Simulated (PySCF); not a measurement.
Compound: (Me)1Al(OSiH2)2O, CH7AlO3Si2.
Cartesian coordinates in Å at the PBE0-D3(BJ)/def2-SVP level; atoms count from 1:
```
atom  x, y, z in Å
Al1   -0.9666   -0.2326    0.0539
C2    -2.8444   -0.6577    0.1489
O3    -0.2161    0.5519   -1.2784
Si4    1.3753    0.9656   -1.4762
O5     2.2145    0.4859   -0.1196
Si6    1.8024   -0.2505    1.3163
O7     0.1781   -0.5691    1.2909
H8    -3.4117    0.2053    0.5356
H9    -3.0362   -1.5064    0.8227
H10   -3.2537   -0.8956   -0.8450
H11    1.9419    0.2659   -2.6614
H12    1.5035    2.4412   -1.6252
H13    2.5700   -1.5196    1.4411
H14    2.1237    0.6719    2.4398
```

NICS is the negative of the GIAO shielding at a point without a nucleus: at the ring centre (0) and 1 Å above and below it (1); zz is the component along the ring normal. Level: GIAO B3LYP/pcSseg-1 (pcSseg-2 on Al) (PySCF, non-relativistic, gas phase) on the PBE0-D3(BJ)/def2-SVP geometry, one conformer.

Ring bond lengths (Å): Al1–O3 1.719, O3–Si4 1.656, Si4–O5 1.666, O5–Si6 1.666, Si6–O7 1.655, O7–Al1 1.719.

**Question.** What do the NICS probes read (ppm)?

**Answer.** 
| ring | type | NICS(0) | NICS(1), two faces | NICS(1)zz, two faces | rms pucker (Å) | centre to ring atoms, mean (Å) |
| --- | --- | --- | --- | --- | --- | --- |
| Al1–O3–Si4–O5–Si6–O7 | 6-membered ring with Al, 3 O and 2 Si | -2.4 | -0.3 / -0.3 | 3.2 / 3.2 | 0.01 | 1.67 |

**Question.** What can be read from them?

**Answer.** 
- Al1–O3–Si4–O5–Si6–O7: mean NICS(1)zz 3.2 ppm, deshielded. Si4, Si6 have four or more neighbours; no verdict on aromaticity is drawn.

**Question.** What field does 14.1 T along the ring normal induce along that normal at the second NICS(1) probe listed for ring Al1–O3–Si4–O5–Si6–O7, 1 Å off the ring?

**Answer.** NICSzz × B0 = 3.2 ppm × 14.1 T = 45 μT, along the applied field.

**Question.** List the ring angles.

**Answer.** 
- Al1–O3–Si4–O5–Si6–O7: Al1 110.9°, O3 128.8°, Si4 108.4°, O5 134.8°, Si6 108.3°, O7 128.8°; sum 720.0° against 720° for a flat convex ring.

**Question.** How shielded are the nuclei of the rings and their hydrogens (means over atoms taken as equivalent)?

**Answer.** 
```json
{"atoms": "Al1", "environment": "aluminium bonded to C and 2 O", "σ isotropic (ppm)": "413.4", "principal values of the symmetric part, first atom (ppm)": "355.3, 359.9, 525.0"}
{"atoms": "O3 (×2)", "environment": "oxygen bonded to Al and Si", "σ isotropic (ppm)": "220.0", "principal values of the symmetric part, first atom (ppm)": "176.4, 206.1, 277.5"}
{"atoms": "Si4 (×2)", "environment": "silicon bonded to 2 O and 2 H", "σ isotropic (ppm)": "376.7", "principal values of the symmetric part, first atom (ppm)": "357.2, 378.5, 394.2"}
{"atoms": "O5", "environment": "oxygen bonded to 2 Si", "σ isotropic (ppm)": "232.9", "principal values of the symmetric part, first atom (ppm)": "155.1, 212.9, 330.5"}
{"atoms": "H11 (×4)", "environment": "hydrogen on silicon", "σ isotropic (ppm)": "26.29", "principal values of the symmetric part, first atom (ppm)": "23.1, 23.7, 32.0"}
```

**Question.** How do the values depend on the level or the medium?

**Answer.** 
```
                               level  NICS(0), Al1–O3–Si4–O5–Si6–O7  mean NICS(1)zz, Al1–O3–Si4–O5–Si6–O7
B3LYP/pcSseg-1 (pcSseg-2 on Al), gas                           -2.4                                   3.2
  PBE/pcSseg-1 (pcSseg-2 on Al), gas                           -2.5                                   3.4
 PBE0/pcSseg-1 (pcSseg-2 on Al), gas                           -2.5                                   3.2
```

The geometry is the same throughout.

Wall times with 14 atoms in the input: B3LYP/pcSseg-1 Al:pcSseg-2 NMR shielding, 64 s; PBE/pcSseg-1 Al:pcSseg-2 NMR shielding, 93 s; PBE0/pcSseg-1 Al:pcSseg-2 NMR shielding, 95 s. They ran on one thread of Intel Xeon at 2.5 GHz. Each time covers all that its run computed. The hosts were shared with other jobs.
